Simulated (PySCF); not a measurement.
Two species compared at the same levels of theory.

First species: C₆H₁₂N₂.
SMILES: `NC[C@H]1CC=NCC1`

Second species: C5H3N3S.
InChI=1S/C5H3N3S/c1-3-4-7-5(6-2)9-8-4/h1H,2H2

Levels: PBE0/def2-SVPD for HOMO energy, LUMO energy, HOMO–LUMO gap and static isotropic polarisability; TDDFT PBE0/def2-SVPD for lowest singlet excitation; TDA PBE0/def2-SVPD for lowest triplet excitation (Tamm–Dancoff). Geometries: GFN2-xTB. All species are isolated and taken at one optimised geometry, non-relativistic unless stated; the electronic structure was computed with PySCF and density fitting.

Dipoles, sizes and rotational constants follow the conformer. The torsions of the flexible species, by atom-mapped SMILES:
- `[CH:1]#[C:2][c:3]1[n:4][s:5][c:6]([N:7]=[CH2:8])[n:9]1`: S5–C6–N7–C8 136°

The conformers of `NC[C@H]1CC=NCC1` aren't listed.

(1) Which of the two has the higher HOMO energy, and by how much?

(2) Which of the two has the higher LUMO energy, and by how much?

(3) Which has the higher T1 energy?

(4) Which of the two has the higher static isotropic polarisability, and by how much?

(5) Which of the two has the higher HOMO–LUMO gap, and by how much?

(6) Which has the higher S1 energy?

Results:

(1) The first: -6.62 eV against -7.16 eV, a difference of 0.54 eV.

(2) The first: 0.19 eV against -2.30 eV, a difference of 2.49 eV.

(3) The first: 4.14 eV against 2.92 eV, a difference of 1.22 eV.

(4) The second: 102.6 au against 84.4 au, a difference of 18.2 au.

(5) The first: 6.81 eV against 4.86 eV, a difference of 1.95 eV.

(6) The first: 4.91 eV against 3.86 eV, a difference of 1.05 eV.

On the first: S1 lies 1.90 eV below the HOMO–LUMO gap; its leading configuration is HOMO→LUMO, weight 0.94. In wavenumbers S1 is 39600 cm⁻¹ (1 eV = 8065.54 cm⁻¹).

On the second: The vertical singlet–triplet gap S1 − T1 is 0.94 eV (TDDFT singlet less Tamm–Dancoff triplet; S1: HOMO→LUMO, weight 0.80; T1: HOMO→LUMO, weight 0.84). The principal polarisabilities are 57.5, 101.4 and 148.8 au; their mean is the isotropic value.

Of two timed runs behind this (TDDFT PBE0/def2-SVPD; inputs of 12 to 20 atoms), the shorter took 32 s of wall time and the longer 41 s, on one thread of AMD EPYC 9R14 or Arm Neoverse V1. The hosts were shared, so the times are rough.
